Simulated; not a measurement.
Consider the formal exchange of groups at the Se–C bond: `[AlH2][O]C[SeH]` + `[NH2][GaH2]` → `[NH2][GaH][SeH]` + `C[O][AlH2]`.

Computed with an electronic-structure code on PBE0-D4/def2-TZVP structures; ΔE is electronic, products minus reactants. CBS: MP2 limit from def2 TZ/QZ plus the TZ coupled-cluster correction, frozen cores. DFT in def2-TZVPP. B3LYP here is the variant with VWN-RPA as its local correlation; programs differ in this. HSE06 is defined as in plane-wave codes. For Ga, Se outer-core shells are correlated without core-valence functions, which leaves a few kJ/mol of doubt a bond. Scalar relativity is left out up to krypton. One conformer a species, not always the lowest. Close contacts that the SMILES don't draw, and that count in the energies: Se···Al 2.66 Å in `[AlH2][O]C[SeH]`.

Problem. Is it downhill or uphill in electronic energy at CCSD(T)/CBS, and by how much? (Estimate.)

Solution. The calculation gave: Downhill: ΔE = -29.6 kcal/mol.

Problem. What do these levels give: LDA (SPW92), revPBE-D4, r2SCANh-D4, BHLYP-D4, PBE, revPBE, B3LYP, HSE06, LC-ωPBE, CCSD(T)/def2-TZVPP, MP2/def2-QZVPP, SCS-MP2/def2-QZVPP? (Best estimate.)

Solution. The calculation gave: LDA (SPW92) -23.7, revPBE-D4 -24.3, r2SCANh-D4 -28.0, BHLYP-D4 -32.4, PBE -26.2, revPBE -27.0, B3LYP -31.1, HSE06 -28.3, LC-ωPBE -29.7, CCSD(T)/def2-TZVPP -29.3, MP2/def2-QZVPP -30.1, SCS-MP2/def2-QZVPP -30.7 kcal/mol.

Largest T1 diagnostic among the species: 0.014.

The D4 term adds +1.4 kcal/mol with B3LYP and +0.7 kcal/mol with PBE0; it sums over pairs of atoms, weighted by their polarisabilities, and B3LYP, whose exchange is more repulsive, gets the larger term. From r2SCAN to r2SCAN0 (25 % exact exchange), in def2-TZVPP and without D4, ΔE moves by −1.8 kcal/mol. At CCSD(T), def2-SVP lies −0.8 kcal/mol from the extrapolated value and def2-TZVPP +0.3 kcal/mol.

Wall-clock times of runs on species here (6 to 9 atoms): revPBE-D4/def2-TZVPP single point (4 runs), 0.35 to 2.1 s each; BHLYP-D4/def2-TZVPP single point (4 runs), 0.45 to 3.7 s each; PBE0-D4/def2-TZVP relaxation (4 runs), 2.3 to 31 s each; PBE0-D4/def2-TZVP vibrational analysis (4 runs), 11 s to 2 min each. They ran on 2 to 4 threads of various AMD EPYC, Arm Neoverse and Intel Xeon processors. The hosts were shared with other jobs. The program was a development build.
